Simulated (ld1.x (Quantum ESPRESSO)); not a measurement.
## nitrogen PAW: all-electron and pseudo phase curves

```json
{
  "Element": "nitrogen (N)",
  "Generator": "ld1.x (Quantum ESPRESSO) 7.5",
  "Type": "PAW",
  "Functional": "PBE",
  "Relativity": "non-relativistic",
  "Frozen core": "[He]",
  "Valence charge": "5",
  "Reference configuration": "2s2 2p2.5 (charge +0.5)",
  "Partial waves": "2s (bound): rcut 0.80, rcutus 1.10 bohr; 2s channel at -0.85 Ry: rcut 0.80, rcutus 1.10 bohr; 2p (bound): rcut 1.60, rcutus 2.00 bohr; 2p channel at -0.15 Ry: rcut 1.60, rcutus 2.00 bohr",
  "Local potential": "all-electron potential smoothed inside 1.10 bohr (lloc = -1)",
  "Core correction": "Bessel-smoothed model core inside 0.85 bohr",
  "Augmentation charge": "PSQ, inside the norm-conserving radii"
}
```

The phase is arctan(r·u′/u) with u = r·R(r), unwrapped; energies in Ry, scanned from -4 to 5 Ry. A pole is an energy at which the radial function vanishes at the test radius. The pseudo phase is shifted by a multiple of π to meet the all-electron one at the reference energy, and phase errors are pseudo minus all-electron; the curves can meet again beyond the range given. Levels narrower than the energy grid can be missing from the lists of poles.

Task: For each channel, where are the poles, and over which energies does the pseudopotential scatter like the atom?

Result:

```
channel  radius (bohr)  reference energy (Ry)  poles, all-electron  poles, pseudo  unbroken range about the reference energy with phases within 0.05 rad  phase error 1 Ry above the reference energy (rad)
      s           2.19                  -1.84                -1.40          -1.40                                                        the whole range                                             +0.000
      p           2.19                  -0.99                -0.51    -0.51, 4.49                                                              below 1.7                                             -0.000
```

Phases in the s channel:

| E (Ry) | all-electron | pseudo |
| --- | --- | --- |
| -4.00 | 1.282 | 1.282 |
| -3.76 | 1.264 | 1.264 |
| -3.52 | 1.240 | 1.240 |
| -3.28 | 1.209 | 1.209 |
| -3.04 | 1.165 | 1.165 |
| -2.80 | 1.097 | 1.097 |
| -2.56 | 0.972 | 0.972 |
| -2.32 | 0.672 | 0.672 |
| -2.08 | -0.244 | -0.244 |
| -1.84 | -1.157 | -1.157 |
| -1.60 | -1.458 | -1.458 |
| -1.36 | -1.588 | -1.588 |
| -1.12 | -1.663 | -1.663 |
| -0.88 | -1.716 | -1.716 |
| -0.64 | -1.759 | -1.759 |
| -0.40 | -1.798 | -1.798 |
| -0.16 | -1.836 | -1.836 |
| 0.08 | -1.877 | -1.877 |
| 0.32 | -1.922 | -1.922 |
| 0.56 | -1.975 | -1.975 |
| 0.80 | -2.040 | -2.040 |
| 1.04 | -2.125 | -2.125 |
| 1.28 | -2.241 | -2.241 |
| 1.52 | -2.406 | -2.407 |
| 1.76 | -2.648 | -2.648 |
| 2.00 | -2.986 | -2.986 |
| 2.24 | -3.381 | -3.382 |
| 2.48 | -3.733 | -3.733 |
| 2.72 | -3.989 | -3.989 |
| 2.96 | -4.163 | -4.163 |
| 3.20 | -4.283 | -4.284 |
| 3.44 | -4.370 | -4.370 |
| 3.68 | -4.434 | -4.435 |
| 3.92 | -4.484 | -4.485 |
| 4.16 | -4.524 | -4.525 |
| 4.40 | -4.557 | -4.558 |
| 4.64 | -4.585 | -4.585 |
| 4.88 | -4.608 | -4.609 |

Timing: the calculation behind this took 0.4 s (wall time) on one thread (processor not recorded).
